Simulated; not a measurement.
Reactions of C3H8BCl, SMILES `BC(C)(C)Cl`.

Computed with an electronic-structure code on PBE0-D4/def2-TZVP structures; ΔE is electronic, products minus reactants. CBS: MP2 limit from def2 TZ/QZ plus the TZ coupled-cluster correction, frozen cores. This one scheme is used for every species. DFT in def2-TZVPP. Elements past krypton have def2 core potentials. For Br, Ga, Ge, I, In outer-core shells are correlated without core-valence functions, which leaves a few kJ/mol of doubt a bond. Scalar relativity is left out up to krypton. Each species was taken in one conformer, which may not be the lowest. Close contacts that the SMILES don't draw, and that count in the energies: Cl···B 2.09 Å in `BC(C)(C)Cl`; Cl···B 2.13 Å in `BC(C)Cl`; I···B 2.62 Å in `B[SiH](F)I`.

```csv
reaction,MP2/CBS(def2) (kJ/mol),PBE0-D4 (kJ/mol),CCSD(T)/CBS(def2) (kJ/mol)
`BC(C)(C)Cl` + `[OH][In]([OH])[O][SiH3]` → `C[O][In]([OH])[O][SiH3]` + `BC(C)Cl`,88,76,79
`BC(C)(C)Cl` + `S[CH2][GeH3]` → `BS[CH2][GeH3]` + `CC(C)Cl`,-92,-89,-93
`BC(C)(C)Cl` + `F[SiH2]I` → `B[SiH](F)I` + `CC(C)Cl`,30,19,25
`BC(C)(C)Cl` + `CO[SiH2]N` → `BN[SiH2]OC` + `CC(C)Cl`,-114,-110,-117
`BC(C)(C)Cl` + `CB(N)N` → `BNB(C)N` + `CC(C)Cl`,-113,-110,-117
`BC(C)(C)Cl` + `CBCF` → `BC(F)BC` + `CC(C)Cl`,2,2,-2
`BC(C)(C)Cl` + `[NH2][GaH2]` → `B[NH][GaH2]` + `CC(C)Cl`,-114,-111,-116
`BC(C)(C)Cl` + `N[SiH](F)Br` → `CN[SiH](F)Br` + `BC(C)Cl`,58,51,54
```

Largest T1 diagnostic: 0.016, for `[OH][In]([OH])[O][SiH3]`.

Wall times of runs on species here (5 to 13 atoms): PBE0-D4/def2-TZVPP single point (19 runs), 0.45 to 12 s each; PBE0-D4/def2-TZVP vibrational analysis (12 runs), 11 s to 4.3 min each. They ran on 2 to 4 threads of various AMD EPYC, Arm Neoverse and Intel Xeon processors (where recorded). Some hosts were shared, so the times are rough. The program was a development build.
